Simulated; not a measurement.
Species: Rg I. Configuration: [Rn] 5f14 6d10 7s1 (a chosen configuration; the ground configuration is not known). All-electron calculation, scalar-relativistic Kohn-Sham, PBEsol, spin-unpolarised, spherical densities, point nucleus. Program: a radial shooting solver on a logarithmic mesh with Libxc functionals. Some entries of the table are withheld. Estimate them.

orbital,occ.,eigenvalue (eV),<r> (bohr),<r^2> (bohr^2)
1s,2,-188890.4,0.009895,0.0001431
2s,2,-38289.06,0.04163,0.002087
2p,6,-28721.03,0.04206,0.002182
3s,2,-10221.66,0.1088,0.01361
3p,6,-7671.881,0.1187,0.01640
3d,10,-6140.862,0.1095,0.01400
4s,2,-2897.137,0.2323,0.06094
4p,6,-2074.352,0.2613,0.07751
4d,10,(1),0.2698,0.08362
4f,14,-946.5907,0.2564,0.07581
5s,2,-739.3511,0.4594,0.2360
5p,6,-466.9438,0.5332,0.3190
5d,10,-255.9995,0.6029,0.4116
6s,2,-127.5185,0.9460,0.9973
5f,14,(2),0.7304,0.6220
6p,6,-56.1044,1.199,1.612
7s,1,-8.5330,2.546,7.383
6d,10,-6.3686,1.860,4.104

Answer. 
(1) 4d eigenvalue (eV): -1491.828
(2) 5f eigenvalue (eV): -62.9741

The calculation behind this took 0.19 s on one thread (processor not recorded).
